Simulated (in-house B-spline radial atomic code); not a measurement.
# PBE hybrid excitations of Th⁴⁺

Method: PBE hybrid with 0.9 exact exchange. Computed with a B-spline radial code for spherical atoms: linear response of the closed shell [Xe] 4f14 5d10 6s2 6p6 with the functional's adiabatic kernel; scalar-relativistic (spin-free one-electron X2C), finite nucleus, no spin-orbit coupling, no double excitations, S, P, D and F terms only; shells from n = 4 respond. Only terms of natural parity with L up to 3 were computed.

Spin-orbit coupling is strong here, so these LS terms don't match observed levels.

Command:
```bash
python run_td.py task.json out
```
Settings (radii: box in bohr, nucleus in fm):
```
Z                        90
electrons                86
configuration            [Xe] 4f14 5d10 6s2 6p6
hamiltonian              x2c
method                   pbeh
box_radius               19.1
exact_exchange_fraction  0.9
rms_radius               5.7848
intervals                70
```

Time taken, with all properties: 6.2 s on 1 thread of Intel(R) Xeon(R) Platinum 8488C (Sapphire Rapids), on a shared host.

The lowest states, in the order of their Tamm-Dancoff energies; the method's threshold (minus the highest occupied level) is 61.43 eV. Labels give the largest channel, * marks a mixed state, and oscillator strengths are full-response dipole values. Semilocal kernels can invert the small singlet-triplet splittings of Rydberg terms. Energies in eV:

```
      state  full response  Tamm-Dancoff  oscillator strength
 6p → 5f 3D         19.464        19.522                    -
 6p → 6d 3P         22.861        22.936                    -
 6p → 5f 1D         22.844        23.117                    -
 6p → 6d 3F              ?             ?                    -
 6p → 6d 1F         24.990        25.045                    -
 6p → 7s 3P         27.849        27.866                    -
 6p → 7s 1P         28.206        28.288               0.0109
6p → 6d 1P*              ?             ?                    ?
 6p → 7p 3S          33.43         33.45                    -
 6p → 7p 3D          34.44         34.45                    -
```

Where does 6p → 6d 1P lie?

At 28.852 eV in full response, 29.554 eV in Tamm-Dancoff, oscillator strength 6.99.

Where does 6p → 6d 3F lie?

At 23.331 eV in full response, 23.531 eV in Tamm-Dancoff.

How large is the singlet-triplet splitting of 6p → 5f (D terms) in Tamm-Dancoff?

3.59 eV, from the unrounded values.

What polarisabilities and dispersion coefficient does the method give?

Dipole 7.478 bohr³, quadrupole 27.04 bohr⁵, C6 53.26 hartree·bohr⁶ for two such species.
